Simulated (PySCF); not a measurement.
Simulated absorption spectrum

Compound: C₇H₁₀OSi.
Structure used (PBE0-D3(BJ)/def2-SVP), in Å, numbered top down from 1:
```
atom  x, y, z in Å
C1     3.8374   -0.4986    0.6851
C2     3.1974   -0.3891   -0.3440
Si3    2.2458   -0.2320   -1.9025
O4     0.9559   -1.3010   -1.9274
C5    -0.1242   -1.3072   -1.1154
C6    -0.3426   -0.5050   -0.0680
C7    -1.5850   -0.5619    0.7706
C8    -2.3944    0.6991    0.6758
C9    -2.6810    1.5084    1.6958
H10    4.4012   -0.5923    1.5968
H11    1.7544    1.1689   -2.0289
H12    3.0962   -0.6233   -3.0526
H13   -0.8471   -2.0785   -1.4059
H14    0.4009    0.2535    0.2053
H15   -1.3238   -0.7464    1.8272
H16   -2.2013   -1.4181    0.4430
H17   -2.7465    0.9579   -0.3309
H18   -2.3385    1.2877    2.7125
H19   -3.2703    2.4186    1.5564
```

Computed with TDDFT wB97X-D/def2-SVPD, vertical, gas phase, core orbitals frozen in the response in PySCF.

Broadening: Gaussians 0.25 eV wide at half height, area fixed by f = 4.319×10⁻⁹ ∫ε dν̃. The width is an assumption, not a result. The curve ends short of the highest state used, and states not computed would add to its high-energy end.

(E (eV), ε (L mol⁻¹ cm⁻¹)): (5.42, 0), (5.45, 0), (5.48, 1), (5.52, 2), (5.55, 3), (5.58, 7), (5.61, 11), (5.64, 19), (5.67, 29), (5.71, 46), (5.74, 61), (5.77, 77), (5.80, 93), (5.83, 107), (5.86, 121), (5.90, 145), (5.93, 187), (5.96, 286), (5.99, 506), (6.02, 957), (6.05, 1805), (6.09, 3941), (6.12, 6606), (6.15, 10363), (6.18, 15174), (6.21, 20706), (6.25, 28042), (6.28, 32363), (6.31, 34745), (6.34, 34702), (6.37, 32255), (6.40, 27921), (6.44, 20656), (6.47, 15213), (6.50, 10484), (6.53, 6775), (6.56, 4116), (6.59, 2357), (6.63, 1031), (6.66, 535), (6.69, 298), (6.72, 234), (6.75, 306), (6.78, 516)

Question: Where are the band maxima, and which computed states make them?

Answer: 196 nm (6.32 eV), ε about 35000, made up of S4 (40%) and S5 (56%) (ε in L mol⁻¹ cm⁻¹; maxima over ε = 5, shares over 10%). At its high-energy end, 6.78 eV, the curve is still rising (ε about 520, from S7). The states used: S1 5.79 eV (f 0.0004); S2 5.92 eV (f 0.0008); S3 6.21 eV (f 0.0097); S4 6.30 eV (f 0.135); S5 6.34 eV (f 0.183); S6 6.45 eV (f 0.017); S7 7.01 eV (f 0.047); S8 7.24 eV (f 0.028); S9 7.29 eV (f 0.241); S10 7.38 eV (f 0.027).

Question: Does any computed singlet lie in the visible range?

Answer: No computed singlet lies in the visible range (380 to 750 nm); the lowest, at 214 nm, stands 2.53 eV above its violet end (3.26 eV).

Question: On this curve, what absorbance would a 10⁻⁴ mol/L sample give at 193 nm over a 1 cm path?

Answer: 193 nm is 6.424 eV, where ε is about 24000 L mol⁻¹ cm⁻¹, so A = ε c l ≈ 2.4 (Beer–Lambert, with the gas-phase spectrum and the assumed width).

Question: Coming from long wavelengths, where does ε first pass 100 L mol⁻¹ cm⁻¹?

Answer: At about 213 nm (5.81 eV), 0.02 eV above S1.

All these states lie below the vertical ionisation energy of 8.62 eV (ΔSCF).

One conformer stands for the species.

Time and hardware: the TDDFT wB97X-D/def2-SVPD run behind this (19 atoms in its input) needed 11 min of wall time on one thread of Intel Xeon at 2.7 GHz, with a peak memory of 1.3 GiB. The host was shared with other jobs, which can slow a run.
